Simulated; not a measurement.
A set of 12 reactions (group exchange), with CCSD(T)/CBS values in kJ/mol:

```csv
reaction,ΔE
`F[SiH]([SiH3])Cl` + `C=NCO` → `C=N[SiH]([SiH3])Cl` + `OCF`,97.7
`OCC(F)(F)C(F)F` + `[SiH3][TeH]` → `OC[SiH2][TeH]` + `FC(F)C(F)F`,13.9
`O[Si]([SiH3])(Cl)Br` + `CN[SiH2]Cl` → `CN[SiH]([SiH3])Cl` + `O[SiH](Cl)Br`,3.9
`C[SiH](Cl)Cl` + `C#COC(=O)OC` → `C#C[Si](C)(Cl)Cl` + `COC(=O)O`,-167.2
`C=CC(=C)CC` + `CC(=O)OC(C)C` → `CCC(C)(C)OC(C)=O` + `C=CC=C`,5.9
`C/C=C(\F)[SiH3]` + `COC(N)O` → `NC(O)O[SiH3]` + `C/C=C(/C)F`,-155.6
`C[N](C)[Hf]([F])([N](C)C)[N](C)C` + `OC#C[SeH]` → `C[N](C)[Hf]([F])([SeH])[N](C)C` + `CN(C)C#CO`,-40.4
`C[SiH](C)Br` + GeH₄ → `C[SiH](C)[GeH3]` + HBr,93.1
`NC[SiH2]Cl` + `NC=O` → `NC(=O)[SiH2]Cl` + CH₃NH₂,3.7
`CBSCC` + `O[SiH3]` → `CB[SiH2]O` + `CCS`,128.1
`O[Si](O)(O)O` + `C[SiH](N)O` → `C[SiH](O)[Si](O)(O)O` + `NO`,443.5
`CC1BN1` + `C1=C[SiH2]1` → `C[SiH]1C=C1` + `B1CN1`,-37.7
```

Calculated with an electronic-structure code (gas phase, PBE0-D4/def2-TZVP geometries, no zero-point term in ΔE). CCSD(T)/CBS adds triple-zeta CCSD(T) − MP2 to the extrapolated MP2 energy (def2 sets, frozen cores). This one scheme is used for every species. Double bonds are as drawn, so ΔE can hold a change between cis and trans. Functionals use def2-TZVPP. B3LYP here is the variant with VWN-RPA as its local correlation; programs differ in this. Elements past krypton have def2 core potentials. For Br, Ge, Hf, Se, Te outer-core shells are correlated without core-valence functions, which leaves a few kJ/mol of doubt a bond. Scalar relativity is left out up to krypton. One conformer a species, not always the lowest.

(1) Give the mean, mean absolute and largest difference (level minus CCSD(T)/CBS, kJ/mol) for: PBE-D4, r2SCAN-D4, PBE0-D4, ωB97X-V, ωB97M-V, B2PLYP, B3LYP, HF/def2-TZVPP, SCS-MP2/def2-TZVPP, CCSD/def2-TZVPP, CCSD(T)/def2-TZVPP, HF/def2-QZVPP, MP2/def2-QZVPP, HF/CBS(def2). (Best estimate.)

The largest T1 diagnostic in the set is 0.016, for `NC=O` (customary mark 0.02).

CCSD(T)/CBS is a level of theory with its own doubt, and the functionals carry their triple-zeta basis error, so these figures describe this set and don't rank the functionals.

Answers

(1) The calculation gave: 
```
             level  mean  mean absolute  largest
            PBE-D4  -5.0           11.2    -53.3
         r2SCAN-D4  -1.1            3.6    -11.2
           PBE0-D4  -3.3            7.3    -29.9
           ωB97X-V  -0.7            5.0    -21.0
           ωB97M-V   0.0            2.8      7.5
            B2PLYP   0.7            2.4      9.0
             B3LYP  -0.4            5.9     18.4
     HF/def2-TZVPP   4.0            9.6     28.1
SCS-MP2/def2-TZVPP   2.4            3.2      8.4
   CCSD/def2-TZVPP   1.0            2.2      5.1
CCSD(T)/def2-TZVPP   0.5            2.3      7.4
     HF/def2-QZVPP   4.4            9.8     31.2
    MP2/def2-QZVPP   2.2            5.2     20.5
      HF/CBS(def2)   4.4            9.8     31.6
```

Wall-clock times of runs on species here (2 to 29 atoms): PBE-D4/def2-TZVPP single point (48 runs), 0.35 to 25 s each on 2 to 11 threads, plus one NVIDIA H100 GPU for 8 of the runs; wB97X-V/def2-TZVPP single point (48 runs), 0.75 to 25 s each on 2 to 11 threads, plus one NVIDIA H100 GPU for 8 of the runs; PBE0-D4/def2-TZVP relaxation (48 runs), 1.9 s to 2.2 min each on 2 to 11 threads, plus one NVIDIA H100 GPU for 8 of the runs; PBE0-D4/def2-TZVP vibrational analysis (35 runs), 3.5 s to 6.6 min each on 2 to 4 threads, plus one NVIDIA H100 GPU for 2 of the runs. They ran on various AMD EPYC, Arm Neoverse and Intel Xeon processors (where recorded). Some hosts and some GPUs were shared, so the times are rough. The program was a development build.
